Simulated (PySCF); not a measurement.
## The 14-electron isoelectronic series, spin-free X2C

All values are computed (PySCF 2.14, energy differences of UHF-based or UKS calculations, no spin-orbit coupling). Each ion has its own even-tempered basis scaled to its charge (16s13p4d4f for the first); frozen: 1s2. Ionisation energies in eV.

```
  ion      configuration      UHF  MP2 (outer shells)  CCSD (outer shells)  CCSD(T) (outer shells)      LDA      PBE     PBE0  NIST (with spin-orbit, Breit and QED)
Cm⁸²⁺  [Ne] 3s2 3p2 (3P)  11847.2             11848.0              11848.0                 11848.0  11847.0  11849.4  11849.2                        12740 ± 170 (t)
Bk⁸³⁺  [Ne] 3s2 3p2 (3P)  12144.5             12145.4              12145.4                 12145.4  12144.2  12146.7  12146.5                        13090 ± 190 (t)
Cf⁸⁴⁺  [Ne] 3s2 3p2 (3P)  12446.2             12447.2              12447.2                 12447.2  12445.9  12448.4  12448.2                        13450 ± 200 (t)
Es⁸⁵⁺  [Ne] 3s2 3p2 (3P)  12752.4             12753.3              12753.3                 12753.3  12752.0  12754.6  12754.4                        13810 ± 220 (t)
Fm⁸⁶⁺  [Ne] 3s2 3p2 (3P)  13063.1             13064.1              13064.1                 13064.1  13062.7  13065.3  13065.1                        14180 ± 240 (t)
Md⁸⁷⁺  [Ne] 3s2 3p2 (3P)  13378.4             13379.4              13379.4                 13379.4  13377.9  13380.6  13380.4                        14560 ± 250 (t)
No⁸⁸⁺  [Ne] 3s2 3p2 (3P)  13698.4             13699.3              13699.3                 13699.3  13697.8  13700.5  13700.3                        15000 ± 300 (t)
Lr⁸⁹⁺  [Ne] 3s2 3p2 (3P)  14022.9             14023.9              14023.9                 14023.9  14022.3  14025.1  14024.9                        15300 ± 300 (t)
Rf⁹⁰⁺  [Ne] 3s2 3p2 (3P)  14352.2             14353.1              14353.2                 14353.2  14351.5  14354.3  14354.2                        15800 ± 300 (t)
Db⁹¹⁺  [Ne] 3s2 3p2 (3P)  14686.3             14687.2              14687.2                 14687.2  14685.4  14688.4  14688.2                        16200 ± 300 (t)
```

Each ion has its own basis, which adds noise of up to about 0.1 % along the series.

NIST values marked (s) are semi-empirical, (t) theoretical. Open shells are high-spin determinants of the terms that Hund's rules give.

Spin-orbit coupling of the open shells is absent from the calculated values and included in NIST's; it grows fast with Z.
